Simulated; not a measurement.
Results of a calculation; reference values are marked as such.
All-electron atom: Es II in [Rn] 5f11 7s1. Level of theory: Dirac Kohn-Sham, LDA (Slater exchange, Perdew-Wang correlation), spin-unpolarised, spherical densities, finite nucleus; open shells fill j = l - 1/2 first; Fermi nuclear charge, rms radius 5.85 fm (estimated from 0.836 A^(1/3) + 0.57 fm) (a radial shooting solver on a logarithmic mesh with Libxc functionals).

Radial electron density D(r) = 4 pi r^2 rho(r):

| r (bohr) | D(r) (e/bohr) |
|---|---|
| 0.002478 | 91.08 |
| 0.003413 | 118.0 |
| 0.0047 | 142.9 |
| 0.00642 | 158.3 |
| 0.008842 | 159.1 |
| 0.01218 | 147.0 |
| 0.01677 | 139.4 |
| 0.02291 | 155.8 |
| 0.03155 | 187.6 |
| 0.04344 | 190.3 |
| 0.05935 | 162.7 |
| 0.08174 | 171.6 |
| 0.1126 | 191.2 |
| 0.1538 | 142.5 |
| 0.2118 | 130.8 |
| 0.2916 | 135.9 |
| 0.3984 | 73.59 |
| 0.5487 | 50.25 |
| 0.7556 | 41.39 |
| 1.032 | 24.14 |
| 1.422 | 13.09 |
| 1.958 | 5.278 |
| 2.674 | 1.565 |
| 3.683 | 0.4721 |
| 5.072 | 0.1214 |
| 6.929 | 0.01393 |
| 9.542 | 0.0004029 |

D(r) has 4 maxima, at r = 0.00766, 0.0376, 0.106, 0.259 bohr, and minima at 0.0162, 0.0664, 0.186 bohr, inside which lie 2.11, 10.79, 30.26 electrons.

Cost: the run behind this needed 0.27 s (wall time) on one thread (processor not recorded).
